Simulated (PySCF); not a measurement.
Constitutional and geometric isomers with formula CH3B3. All species are isolated molecules in the gas phase. One relaxed conformer stands for each flexible species; it need not be the lowest. Strings in code marks are SMILES. All members: neutral, multiplicity 1. Level: ωB97X-D3(BJ)/def2-TZVP // PBE0-D3(BJ)/def2-TZVP (PySCF), beside PBE-D3(BJ)/def2-TZVP // PBE0-D3(BJ)/def2-TZVP (PySCF) at the same geometries. Delta-SCF ions had no search for a lower state.  The removal energy is E(N − 1 electrons) − E(N electrons) at the parent's geometry.

```tsv
species	vertical ionisation energy (Delta-SCF), PBE (eV)	vertical ionisation energy (Delta-SCF), ωB97X-D3(BJ) (eV)
`B1B2CB12`	8.95	withheld
`CB1B=B1`	9.34	9.35
`B=C=BB` (C–B–B–H torsion 46°)	9.62	9.44
`BC1=BB1` (H–B–C–B torsion 0°)	9.96	10.31
`B1B2BC12`	10.06	10.33
`BB1B=C1` (H–B–B–C torsion 91°)	10.19	10.48
```

Task: Fit y = a + b·x, y being the vertical ionisation energy (Delta-SCF) at the first level, to the 5 complete rows by least squares, with x = the PBE value in eV. Give a, b and the rms residual, and predict the withheld value.

Result: Means of the 5 rows: x̄ = 9.834, ȳ = 9.982 eV. Σ(x − x̄)² = 0.48352 and Σ(x − x̄)(y − ȳ) = 0.72546, so b = 1.500 and a = ȳ − b·x̄ = -4.769 eV. The rms residual is 0.128 eV. At x = 8.95 the line gives 8.66 eV, outside the range of the fitted rows. The run for `B1B2CB12` gave 8.93 eV, so the line is off by 0.27 eV, more than twice the rms residual.

Codes: PySCF.
